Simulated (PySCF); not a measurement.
# Finite-field polarisability of At- (astatine, charge -1)

[Rn], closed-shell 1S. Calculation: PySCF 2.14, in aug-cc-pVTZ-DK3; scalar relativity by spin-free X2C-1e. Frozen: [Xe] 4f14 5d10. Energy changes in a uniform field (μhartree):

| axis | F (au) | HF | MP2 | CCSD | CCSD(T) |
| --- | --- | --- | --- | --- | --- |
| x | 0.0017 | -98.601 | -105.419 | -105.361 | -107.006 |
| x | 0.0034 | -394.560 | -421.856 | -421.631 | -428.221 |

Q: Derive α along x at CCSD(T) from the two fields.

A: With ΔE = −αF²/2 − γF⁴/24, α = −(16 ΔE(F) − ΔE(2F))/(6F²) = 74.04 bohr³.

Q: And the mean polarisability at each level?

A: HF 68.23, MP2 72.94, CCSD 72.90, CCSD(T) 74.04 bohr³.

The polarisability of an anion needs two sets of diffuse s and p functions; this basis lacks them, so these values show the method and not the converged property.
